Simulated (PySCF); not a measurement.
Spin-rotation constants: `C(=C)/N=C1/C=CC1=O`, C6H5NO

Cartesian coordinates in Å; atom numbers follow the order of the lines, from 1:
```xyz
13

C     2.279   -0.563   -0.408
C     1.491    0.106   -1.244
N     0.121    0.041   -1.277
C    -0.646    0.114   -0.283
C    -2.103   -0.011   -0.143
C    -2.101    0.233    1.188
C    -0.618    0.406    1.226
O     0.199    0.666    2.058
H     1.873   -1.168    0.385
H     3.347   -0.552   -0.521
H     1.894    0.670   -2.076
H    -2.873   -0.225   -0.860
H    -2.867    0.284    1.938
```

Computed, not measured: GIAO HF/pcSseg-1 magnetisability, rotational g tensor and spin-rotation constants, non-relativistic, gas phase in PySCF 2.14.0. Geometry: GFN2-xTB.

**Question.** Give the nuclear spin-rotation constants along the inertial axes (H = +C I·J) beside the isotropic shieldings.

**Answer.** Rotational constants 4.0040, 1.7494, 1.2695 GHz. A star marks the isotopologue with that one atom substituted, in its own axes.
```csv
atom,isotope,Caa (kHz),Cbb (kHz),Ccc (kHz),mean (kHz),σ (ppm)
N3,14N,1.320,0.321,0.049,0.563,-92.3
H9,1H,-0.108,-0.155,-0.033,-0.099,27.3
H10,1H,0.221,-0.151,-0.143,-0.024,27.4
H11,1H,0.035,-0.159,-0.022,-0.049,24.9
H12,1H,-0.343,0.217,-0.151,-0.092,22.7
H13,1H,0.522,-0.187,-0.151,0.061,23.7
C1,13C*,1.528,0.323,0.303,0.718,84.3
C2,13C*,1.885,0.407,0.339,0.877,47.8
C4,13C*,1.548,0.800,0.311,0.886,22.4
C5,13C*,2.079,0.884,0.186,1.050,2.8
C6,13C*,2.229,0.696,0.208,1.044,15.1
C7,13C*,2.076,0.719,0.329,1.041,-0.6
O8,17O*,-2.349,-1.721,-0.073,-1.381,-268.7
```
For the geometry as given, no vibrational averaging.

**Question.** How do the rotational constants and the g tensor change when H9, H10, H11, H12, H13 are replaced by deuterium?

**Answer.** Constants 3.6866, 1.5380, 1.1407 GHz; g -0.0875, -0.0259, -0.0085, against -0.0943, -0.0298, -0.0095 before.

The PySCF run behind this (13 atoms in its input) took 10 s on one thread of Arm Neoverse V1, with a peak memory of 0.78 GiB. The host was shared with other jobs, which can slow a run.
